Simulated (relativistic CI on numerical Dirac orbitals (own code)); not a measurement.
**Th¹³⁺: q coefficients and field-shift factors**

These numbers are calculated, not measured: Dirac-Coulomb-Breit CI, KLI orbitals optimised for each configuration, derivatives by finite differences, unscaled Slater integrals, QED left out (own radial code, finite nucleus).

Configuration list (outside the closed core [Kr] 4d10 4f14): 5s²5p⁶5d⁹, 5s²5p⁶5d⁸5f, 5s²5p⁵5d¹⁰, 5s²5p⁶5d⁸6s, 5s²5p⁶5d⁸6p, 5s²5p⁶5d⁷6s², 5s5p⁶5d¹⁰, 5s²5p⁶5d⁷6s6p. Levels of other configurations are missing.

With x = (α/α₀)² − 1 an excitation energy changes as ω = ω₀ + qx; K = 2q/ω₀ is the relative enhancement. Terms are leading LS components, so labels can repeat. The field-shift factor is F = δν/δ⟨r²⟩ for the transition from the lowest level.

Lowest level 5s²5p⁶5d⁹ ²D5/2.

| Level | ω₀ (cm⁻¹) | q (cm⁻¹) | K | F (GHz/fm²) |
| --- | --- | --- | --- | --- |
| 5s²5p⁶5d⁹ ²D3/2 | 58268 | 57270 | 1.97 | 6.97 |
| 5s²5p⁶5d⁸6s ⁴F9/2 | 516970 | -267600 | -1.04 | 732 |
| 5s²5p⁶5d⁸6s ²F7/2 | 528552 | -261000 | -0.987 | 715 |
| 5s²5p⁶5d⁸6s ²D5/2 | 535477 | -267300 | -0.998 | 728 |
| 5s²5p⁶5d⁸6s ²D3/2 | 539984 | -263200 | -0.975 | 721 |
| 5s²5p⁶5d⁸6s ⁴P1/2 | 566556 | -259700 | -0.917 | 729 |
| 5s²5p⁶5d⁸6s ⁴F7/2 | 576882 | -209600 | -0.727 | 729 |
| 5s²5p⁶5d⁸6s ⁴F5/2 | 577346 | -208600 | -0.722 | 735 |
| 5s²5p⁶5d⁸6s ⁴P3/2 | 591344 | -209300 | -0.708 | 738 |
| 5s²5p⁶5d⁸6s ⁴P5/2 | 593169 | -206900 | -0.697 | 727 |
| 5s²5p⁶5d⁸6s ²P3/2 | 601264 | -205500 | -0.683 | 725 |
| 5s²5p⁶5d⁸6s ²G9/2 | 603655 | -210800 | -0.698 | 732 |
| 5s²5p⁶5d⁸6s ²G7/2 | 605628 | -208100 | -0.687 | 729 |

At this charge transitions that keep the count of f electrons are usually good to a few per cent. Terms inside the open d or f shell come out 10 to 20 % too wide with unscaled integrals. Levels and lines within the n = 5 or 6 shells can be off by up to 10 % or somewhat more, and those that change n by about 2 %, since core polarisation is missing. Levels that differ in their count of f electrons can be misplaced by several ten thousand cm⁻¹, since the correlation energy of f electrons is missing or only estimated; rates across such gaps can be off by orders of magnitude.
